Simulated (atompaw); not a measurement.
How hard is this Cm (Z = 96) PAW (atompaw) potential?

- Element: Cm
- Generator: atompaw 4.2.0.5
- Type: PAW
- Functional: PBE
- Relativity: scalar-relativistic
- Frozen core: [Xe] 4f14 5d10
- Valence charge: 18
- Reference configuration: 5f7 6s2 6p6 6d1 7s1.5 7p0.5
- Partial waves: 6s (bound): rc 2.50 bohr; 7s (bound): rc 3.00 bohr; 6p (bound): rc 2.20 bohr; 7p (bound): rc 3.00 bohr; 6d (bound): rc 3.00 bohr; 6d channel at 0.25 Ry: rc 3.00 bohr; 5f (bound): rc 1.45 bohr; 5f channel at 1.35 Ry: rc 1.45 bohr
- Local potential: bessel scheme, radius 2.35 bohr
- Core correction: smooth core density matched at 2.90 bohr
- Augmentation charge: sinc compensation charge, radius 2.55 bohr; PAW radius 3.00 bohr; waves and projectors: custom rrkj vanderbiltortho

The pseudo-atom Hamiltonian at the reference potential is diagonalised in spherical Bessel functions j_l(qr) that vanish at 20 bohr, with q² up to the cutoff. All-electron valence levels (Ry): 6s -4.1798, 7s -0.3699, 6p -1.9669, 7p -0.1089, 6d -0.1928, 5f -0.5590.

**Question.** How do the lowest levels (Ry) of each channel move with the cutoff, and are there ghosts?

**Answer.**

```json
{"cutoff (Ry)": "8", "s #1": "-4.1765", "s #2": "-0.3699", "s #3": "-0.0238", "p #1": "-1.9256", "p #2": "-0.0824", "p #3": "0.0400", "d #1": "-0.1880", "f #1": "0.0779", "f #2": "0.1888", "Σ f·Δε (mRy)": "4729.6"}
{"cutoff (Ry)": "18", "s #1": "-4.1798", "s #2": "-0.3700", "s #3": "-0.0238", "p #1": "-1.9665", "p #2": "-0.1085", "p #3": "0.0298", "d #1": "-0.1928", "f #1": "0.0777", "f #2": "0.1870", "Σ f·Δε (mRy)": "4459.0"}
{"cutoff (Ry)": "40", "s #1": "-4.1798", "s #2": "-0.3700", "s #3": "-0.0238", "p #1": "-1.9668", "p #2": "-0.1088", "p #3": "0.0297", "d #1": "-0.1928", "f #1": "-0.3495", "f #2": "0.0782", "Σ f·Δε (mRy)": "1466.3"}
{"cutoff (Ry)": "60", "s #1": "-4.1798", "s #2": "-0.3700", "s #3": "-0.0238", "p #1": "-1.9668", "p #2": "-0.1088", "p #3": "0.0297", "d #1": "-0.1928", "f #1": "-0.5535", "f #2": "0.0781", "Σ f·Δε (mRy)": "37.6"}
{"cutoff (Ry)": "110", "s #1": "-4.1798", "s #2": "-0.3700", "s #3": "-0.0238", "p #1": "-1.9668", "p #2": "-0.1088", "p #3": "0.0297", "d #1": "-0.1928", "f #1": "-0.5587", "f #2": "0.0781", "Σ f·Δε (mRy)": "1.3"}
{"cutoff (Ry)": "180", "s #1": "-4.1798", "s #2": "-0.3700", "s #3": "-0.0238", "p #1": "-1.9668", "p #2": "-0.1088", "p #3": "0.0297", "d #1": "-0.1928", "f #1": "-0.5589", "f #2": "0.0781", "Σ f·Δε (mRy)": "0.3"}
{"cutoff (Ry)": "400", "s #1": "-4.1798", "s #2": "-0.3700", "s #3": "-0.0238", "p #1": "-1.9668", "p #2": "-0.1088", "p #3": "0.0297", "d #1": "-0.1928", "f #1": "-0.5589", "f #2": "0.0781", "Σ f·Δε (mRy)": "0.0"}
```

Result: no extra level below or beside the all-electron valence levels (s, p, d, f tested); 10 mRy is reached at 90 Ry and 1 mRy at 140 Ry.

Cost: the atompaw run behind this needed 11 s (wall time) on one thread (processor not recorded).
